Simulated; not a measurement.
A set of 12 reactions (redistribution), with CCSD(T)/CBS values in kJ/mol:

```
                                                                                         reaction      ΔE
`CC(C)[O][In]([Cl])[Cl]` + `C[S][Al]([CH3])[F]` → `C[S][In]([Cl])[Cl]` + `CC(C)[O][Al]([CH3])[F]`   -90.0
          `N[SiH2][GeH2][SH]` + `O[SiH2][SiH2][SeH]` → `O[SiH2][GeH2][SH]` + `N[SiH2][SiH2][SeH]`     2.4
                `C[SiH2][SiH2]C=N` + `[NH2][Ga]([F])[Cl]` → `N=C[SiH2]N` + `C[SiH2][Ga]([F])[Cl]`   -36.6
                                   `CB[SiH](O)I` + `[SiH3][SiH3]` → `CB[SiH2]O` + `[SiH3][SiH2]I`    24.9
        `C[SiH](F)N[SiH2]F` + `F[CH]([SiH3])[SnH3]` → `F[SiH2][CH](F)[SnH3]` + `C[SiH](F)N[SiH3]`    22.8
            `[CH3][In]([F])[GeH3]` + `OC(O)[SiH3]` → `[CH3][In]([OH])[F]` + `O[CH]([SiH3])[GeH3]`   -10.4
                `C[Si](F)(Cl)N=C=O` + `O[SiH2]C[SiH2]O` → `C[SiH](F)N=C=O` + `O[SiH2]C[SiH](O)Cl`   -11.4
                        `C[SiH](F)N[SiH2]F` + `BC(F)[SiH3]` → `BC(F)[SiH2]F` + `C[SiH](F)N[SiH3]`    23.9
                `[NH2][Hf]([NH2])([F])[Cl]` + `OB(Cl)Cl` → `[NH2][Hf]([F])([Cl])[Cl]` + `NB(O)Cl`  -129.7
      `[Cl][Ga]([Cl])[SeH]` + `N=C(O)[SiH2][SiH3]` → `N=C(O)[SiH2][SeH]` + `[SiH3][Ga]([Cl])[Cl]`    28.2
                                      `[SiH3][SiH2]Cl` + `N[Si]F` → `N[SiH]([SiH3])Cl` + `F[SiH]`    79.9
                        `[OH][Ga]([OH])[O][SiH3]` + `CBC=O` → `O=CB[SiH3]` + `C[O][Ga]([OH])[OH]`   226.0
```

Program: an electronic-structure code. Geometries: PBE0-D4/def2-TZVP. ΔE: electronic, gas phase. CCSD(T)/CBS adds triple-zeta CCSD(T) − MP2 to the extrapolated MP2 energy (def2 sets, frozen cores). This one scheme is used for every species. DFT in def2-TZVPP. B3LYP here is the variant with VWN-RPA as its local correlation; programs differ in this. def2 core potentials past Kr. For Ga, Ge, Hf, I, In, Se, Sn outer-core shells are correlated without core-valence functions, which leaves a few kJ/mol of doubt a bond. Scalar relativity is left out up to krypton. Each species was taken in one conformer, which may not be the lowest.

Q: Give the mean, mean absolute and largest difference (level minus CCSD(T)/CBS, kJ/mol) for: r2SCAN-D4, PBE0-D4, B3LYP-D4, ωB97X-V, PBE, r2SCAN, PBE0, B3LYP, HF/def2-TZVPP, MP2/def2-TZVPP, SCS-MP2/def2-TZVPP, CCSD/def2-TZVPP, SCS-MP2/def2-QZVPP, HF/CBS(def2). (Best estimate.)

A: The calculation gave: 
| level | mean | mean absolute | largest |
| --- | --- | --- | --- |
| r2SCAN-D4 | 1.1 | 4.9 | 14.4 |
| PBE0-D4 | 0.7 | 4.8 | 21.2 |
| B3LYP-D4 | -0.9 | 4.4 | 16.0 |
| ωB97X-V | 0.0 | 2.6 | 12.0 |
| PBE | 0.6 | 7.4 | -33.7 |
| r2SCAN | 1.1 | 5.2 | 15.2 |
| PBE0 | 0.7 | 5.7 | 24.2 |
| B3LYP | -1.0 | 5.6 | 21.6 |
| HF/def2-TZVPP | -1.3 | 11.1 | 33.2 |
| MP2/def2-TZVPP | 1.1 | 2.6 | 9.5 |
| SCS-MP2/def2-TZVPP | 0.2 | 2.3 | 9.6 |
| CCSD/def2-TZVPP | 0.5 | 2.8 | 8.1 |
| SCS-MP2/def2-QZVPP | -0.3 | 2.4 | 12.0 |
| HF/CBS(def2) | -1.4 | 11.1 | 35.3 |

The largest T1 diagnostic in the set is 0.021, for `O=CB[SiH3]` (customary mark 0.02).

CCSD(T)/CBS is a level of theory with its own doubt, and the functionals carry their triple-zeta basis error, so these figures describe this set and don't rank the functionals.

Wall times of runs on species here (3 to 17 atoms): PBE0-D4/def2-TZVPP single point (46 runs), 0.4 to 31 s each on 2 to 4 threads, plus one NVIDIA H100 GPU for 6 of the runs; r2SCAN-D4/def2-TZVPP single point (46 runs), 1 to 19 s each on 2 to 4 threads, plus one NVIDIA H100 GPU for 6 of the runs; wB97X-V/def2-TZVPP single point (46 runs), 1.1 to 39 s each on 2 to 4 threads, plus one NVIDIA H100 GPU for 6 of the runs; MP2/def2-QZVPP single point (42 runs), 2.8 to 53 s each on 2 to 4 threads, plus one NVIDIA H100 GPU for 10 of the runs; PBE0-D4/def2-TZVP relaxation (46 runs), 3 s to 2.2 min each on 2 to 4 threads, plus one NVIDIA H100 GPU for 11 of the runs; PBE0-D4/def2-TZVP vibrational analysis (30 runs), 3.7 s to 6.5 min each on 2 to 4 threads, plus one NVIDIA H100 GPU for 4 of the runs. They ran on various AMD EPYC, Arm Neoverse and Intel Xeon processors (where recorded). Some hosts and some GPUs were shared, so the times are rough. The program was a development build.
